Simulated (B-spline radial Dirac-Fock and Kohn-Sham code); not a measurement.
# Electron momentum distribution of Np²⁺: Compton profiles

System: neptunium as Np²⁺ in the configuration [Rn] 5f5.

Input file task.json (cfg lists n, l and occupation; rrms is the nuclear radius in fm):

```json
{"items": [{
  "Z": 93,
  "q": 2,
  "cfg": [[1, 0, 2], [2, 0, 2], [2, 1, 6], [3, 0, 2], [3, 1, 6], [3, 2, 10], [4, 0, 2], [4, 1, 6], [4, 2, 10], [4, 3, 14], [5, 0, 2], [5, 1, 6], [5, 2, 10], [5, 3, 5], [6, 0, 2], [6, 1, 6]],
  "A": 237,
  "rrms": 5.7436,
  "do": ["scatter"],
  "s": [0.0, 0.05, 0.1, 0.15, 0.2, 0.25, 0.3, 0.35, 0.4, 0.45, 0.5, 0.6, 0.7, 0.8, 0.9, 1.0, 1.1, 1.2, 1.4, 1.6, 1.8, 2.0, 2.5, 3.0, 3.5, 4.0, 5.0, 6.0],
  "pz": [0, 0.1, 0.2, 0.3, 0.4, 0.5, 0.6, 0.8, 1.0, 1.2, 1.4, 1.6, 1.8, 2.0, 2.5, 3.0, 4.0, 5.0, 7.0, 10.0, 15.0, 20.0, 30.0, 40.0, 60.0, 100.0],
  "hv_scatter": [1000, 2000, 8047.8, 10000, 17479.3, 20000, 30000, 1000000]
}]}
```

Run with: `python xray_run.py task.json out`

These are calculated numbers from a B-spline atomic structure program; the model is the impulse approximation on Dirac-Fock densities. pz is in atomic units of momentum; subshell profiles are per electron, for a selection of subshells; open shells are spread over both j values by their weights.

| pz | J total | J 2p1/2 | J 3d3/2 | J 5d5/2 | J 6p3/2 |
| --- | --- | --- | --- | --- | --- |
| 0 | 10.17 | 0.0126 | 0.0240 | 0.147 | 0.441 |
| 0.2 | 10.08 | 0.0126 | 0.0240 | 0.147 | 0.439 |
| 0.3 | 9.973 | 0.0126 | 0.0240 | 0.147 | 0.435 |
| 0.4 | 9.805 | 0.0126 | 0.0240 | 0.147 | 0.424 |
| 0.5 | 9.579 | 0.0126 | 0.0240 | 0.147 | 0.405 |
| 0.6 | 9.296 | 0.0126 | 0.0240 | 0.147 | 0.378 |
| 0.8 | 8.610 | 0.0126 | 0.0240 | 0.146 | 0.301 |
| 1 | 7.869 | 0.0126 | 0.0240 | 0.146 | 0.213 |
| 1.2 | 7.190 | 0.0126 | 0.0240 | 0.144 | 0.135 |
| 1.4 | 6.629 | 0.0126 | 0.0240 | 0.142 | 0.0797 |
| 1.6 | 6.182 | 0.0126 | 0.0240 | 0.138 | 0.0459 |
| 1.8 | 5.817 | 0.0126 | 0.0240 | 0.132 | 0.0288 |
| 2 | 5.497 | 0.0126 | 0.0240 | 0.125 | 0.0218 |
| 2.5 | 4.759 | 0.0126 | 0.0240 | 0.102 | 0.0197 |
| 3 | 4.059 | 0.0126 | 0.0240 | 0.0750 | 0.0172 |
| 4 | 2.996 | 0.0126 | 0.0240 | 0.0315 | 0.00676 |
| 5 | 2.425 | 0.0126 | 0.0240 | 0.0114 | 0.00232 |
| 7 | 1.802 | 0.0125 | 0.0237 | 0.00569 | 0.00173 |
| 10 | 1.106 | 0.0124 | 0.0224 | 0.00351 | 0.000445 |
| 15 | 0.5469 | 0.0119 | 0.0174 | 0.000518 | 0.000185 |
| 20 | 0.3136 | 0.0109 | 0.0111 | 0.000394 | 8.48e-05 |
| 30 | 0.1267 | 0.00790 | 0.00328 | 0.000181 | 1.32e-05 |
| 40 | 0.06111 | 0.00501 | 0.000873 | 4.88e-05 | 1.17e-05 |
| 60 | 0.02014 | 0.00173 | 7.75e-05 | 3.74e-06 | 3.72e-06 |
| 100 | 0.004796 | 0.000243 | 2.05e-06 | < 1e-6 | < 1e-6 |

J(0) = 10.17. The 6p3/2 subshell gives the largest part, 17 %.

Mean momentum ⟨p⟩ by subshell (a.u.): 1s1/2 114, 2s1/2 40.4, 2p1/2 52.3, 2p3/2 41.9, 3s1/2 20.0, 3p1/2 23.8, 3p3/2 20.6, 3d3/2 24.8, 3d5/2 23.8, 4s1/2 10.7, 4p1/2 12.0, 4p3/2 10.7, 4d3/2 12.1, 4d5/2 11.7, 4f5/2 12.8, 4f7/2 12.6, 5s1/2 5.32, 5p1/2 5.73, 5p3/2 5.12, 5d3/2 5.18, 5d5/2 5.00, 5f5/2 3.65, 5f7/2 3.54, 6s1/2 2.21, 6p1/2 2.24, 6p3/2 1.91.
